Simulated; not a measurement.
The promethium ion Pm3+, configuration [Kr] 4d10 4f4 5s1.75 5p6 6s0.25 (fractional occupations, a model configuration).

Method: scalar-relativistic Kohn-Sham, B86b exchange with PBE correlation, spin-unpolarised, spherical densities, finite nucleus; Fermi nuclear charge, rms radius 4.962 fm; computed with a radial shooting solver on a logarithmic mesh with Libxc functionals.

Energy parts (Ry):
| part | energy |
|---|---|
| total | -20037.9865 |
| kinetic | 21370.7106 |
| electron-nucleus | -48582.1901 |
| Hartree | 7630.4865 |
| exchange-correlation | -456.9934 |

Orbitals (lengths in bohr, moments of r in powers of bohr):
orbital	occ.	eigenvalue (Ry)	<r>	<r^2>	<1/r>
1s	2	-3311.460	0.02318	0.0007317	67.42
2s	2	-540.4397	0.09896	0.01156	15.59
2p	6	-482.9042	0.08710	0.009261	14.67
3s	2	-119.7932	0.2605	0.07753	5.695
3p	6	-101.7236	0.2588	0.07760	5.375
3d	10	-76.94860	0.2362	0.06567	5.101
4s	2	-25.75774	0.5920	0.3953	2.390
4p	6	-19.81702	0.6263	0.4459	2.203
4d	10	-11.41927	0.6846	0.5434	1.933
4f	4	-2.44693	0.9300	1.108	1.396
5s	1.75	-5.19478	1.401	2.199	0.9454
5p	6	-3.69754	1.604	2.899	0.8138
6s	0.25	-1.63706	3.224	11.56	0.3979

The highest occupied level is 6s at -22.273 eV. Summed over all electrons, <r^2> = 38.82 bohr^2, which gives a Langevin (diamagnetic) susceptibility term of -30.7 x 10^-6 cm^3/mol. The density falls to 0.001 e/bohr^3 at r = 3.57 bohr. The electron density at the nucleus is 5.139e+05 e/bohr^3 (large components only).

Time and hardware: the calculation behind this took 0.13 s on one thread (processor not recorded).
